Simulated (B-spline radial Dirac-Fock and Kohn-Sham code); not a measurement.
## Binding energies of Bk⁴¹⁺

System: Bk⁴¹⁺ in the configuration [Kr] 4d10 4f10; nuclear rms radius 5.8153 fm (A = 247).

Input of the calculation (task.json; shells as n, l, electrons):

```json
{"items": [{
  "Z": 97,
  "q": 41,
  "cfg": [[1, 0, 2], [2, 0, 2], [2, 1, 6], [3, 0, 2], [3, 1, 6], [3, 2, 10], [4, 0, 2], [4, 1, 6], [4, 2, 10], [4, 3, 10]],
  "A": 247,
  "rrms": 5.8153,
  "do": ["binding"]
}]}
```

Command: `python xray_run.py task.json out`

These are calculated numbers from a radial finite-basis atomic code; the model is ΔSCF Dirac-Fock with Breit, self-energy and vacuum polarisation, finite nucleus, configuration average. Correlation and solid-state effects are left out. Energies are counted from the vacuum level.

All terms are in eV, carry their sign (relaxation lowers the binding energy) and add up to the binding energy; ⟨r⟩ is the mean radius of the orbital in the initial state.

```
  subshell  −ε (Koopmans)  relaxation    Gaunt  retardation  self-energy  vacuum polarisation  binding energy  ⟨r⟩ (bohr)
    K (1s)       134145.7      -86.19  -639.97        62.10      -425.07               115.05        133171.6       0.013
   L1 (2s)        27038.4      -43.19   -81.00         6.48       -72.28                19.04         26867.5       0.052
L2 (2p1/2)        26153.7      -49.22  -135.51        12.39        -8.43                 2.74         25975.6       0.042
L3 (2p3/2)        21148.1      -42.25   -83.72        20.51        -6.84                -0.52         21035.3       0.053
   M1 (3s)         8163.1      -17.56   -17.32         1.47       -17.17                 4.54          8117.0       0.135
M2 (3p1/2)         7761.4      -19.09   -28.25         2.14        -2.53                 0.74          7714.4       0.127
M3 (3p3/2)         6572.8      -15.84   -17.21         4.37        -1.94                -0.15          6542.1       0.146
M4 (3d3/2)         5952.2      -19.14   -13.06         1.35         0.93                -0.17          5922.1       0.125
M5 (3d5/2)         5719.8      -18.06    -9.48         1.47         0.35                -0.16          5693.9       0.131
   N1 (4s)         3226.3       -3.62    -5.01         0.49        -4.97                 1.32          3214.5       0.287
N2 (4p1/2)         3040.7       -3.84    -7.86         0.63        -0.71                 0.22          3029.2       0.284
N3 (4p3/2)         2698.5       -2.85    -4.65         1.27        -0.56                -0.04          2691.7       0.316
N4 (4d3/2)         2405.7       -3.22    -3.19         0.36         0.24                -0.05          2399.8       0.307
N5 (4d5/2)         2341.5       -2.91    -2.24         0.40         0.08                -0.04          2336.8       0.317
 N6,7 (4f)         1964.7       -3.60    -0.70         0.08         0.18                -0.03          1960.6       0.298
```

For the deepest level, K (1s), the Breit terms make up -0.434 % of the binding energy, QED -0.233 % and orbital relaxation -0.065 %.

Going to the tabulated ground configuration of the next ion removes an electron from N6,7 (4f), computed at 1960.6 eV. NIST lists 1890 ± 90 eV as the ionisation energy of this species (theoretical), -70.63 eV from the computed value, within the stated uncertainty.
